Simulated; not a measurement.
All-electron atom: Sg+ in [Rn] 5f14 6d5 (not the ground configuration).

Method: scalar-relativistic Kohn-Sham, BLYP, spin-unpolarised, spherical densities, finite nucleus; Fermi nuclear charge, rms radius 5.97 fm (estimated from 0.836 A^(1/3) + 0.57 fm); computed with a radial shooting solver on a logarithmic mesh with Libxc functionals.

Energy parts (hartree):
| part | energy |
|---|---|
| total | -40455.4305 |
| kinetic | 51251.7382 |
| electron-nucleus | -105741.2486 |
| Hartree | 14649.5615 |
| exchange-correlation | -615.4815 |

Orbitals (lengths in bohr, moments of r in powers of bohr; <r^-3> diverges for s and p1/2):
orbital,occ.,eigenvalue (hartree),<r^4>,<r^-3>
1s,2,-6090.057,8.797e-08,-
2s,2,-1207.345,0.00001112,-
2p,6,-941.1952,0.00001216,89240
3s,2,-318.4257,0.0003926,-
3p,6,-246.7584,0.0005379,22930
3d,10,-197.9454,0.0004270,2179
4s,2,-87.98547,0.007440,-
4p,6,-64.73172,0.01138,6482
4d,10,-46.13221,0.01388,576.2
4f,14,-28.07175,0.01323,134.5
5s,2,-21.49561,0.1137,-
5p,6,-13.89189,0.2005,1764
5d,10,-7.32047,0.3657,134.7
6s,2,-3.54878,2.434,-
6p,6,-1.70873,6.786,290.4
5f,14,-1.31092,1.478,19.74
6d,5,-0.36667,69.65,9.120

The highest occupied level is 6d at -9.978 eV. Summed over all electrons, <r^2> = 69.39 bohr^2, which gives a Langevin (diamagnetic) susceptibility term of -55 x 10^-6 cm^3/mol.

Cost: the run behind this took 0.18 s of wall time on one thread (processor not recorded).
